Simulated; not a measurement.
Sc IV, 18 electrons, occupied as [Ne] 3s2 3p5 4p1 (not the ground configuration). Calculated with a radial shooting solver on a logarithmic mesh with Libxc functionals: scalar-relativistic Kohn-Sham, PBEsol, spin-polarised, spherical densities, finite nucleus; open shells are filled with parallel spins first; Fermi nuclear charge, rms radius 3.5459 fm.

Normalised radial functions P(r) = r R(r), r in bohr:

```
   r/bohr * 2p down, o 3s down (the largest magnitude, 1.72, reaches the edge; | marks zero, & curves that meet)
 0.002384                             *o
 0.003528                             *o
 0.005221                             * o
 0.007788                             * o
  0.01153                             |* o
  0.01706                             |*  o
  0.02525                             | *  o
  0.03736                             |   *o
  0.05574                             |   o   *
  0.08249                             | o           *
   0.1221                          o  |                   *
   0.1807                     o       |                         *
   0.2674                    o        |                          *
   0.3957                           o |                    *
   0.5903                             |         &
   0.8736                             |  *             o
    1.293                             *            o
    1.913                             *    o
    2.832                             *o
    4.224                             &
    6.252                             &
    9.252                             &
```

2p down: eigenvalue -433.19 eV, 0 radial nodes, <r> = 0.308 bohr, 90 % of the charge inside 0.506 bohr. 3s down: eigenvalue -94.344 eV, 2 radial nodes at r = 0.0960, 0.423 bohr, <r> = 1.04 bohr, 90 % of the charge inside 1.54 bohr.

Run time: the calculation behind this took 0.11 s of wall time on one thread (processor not recorded).
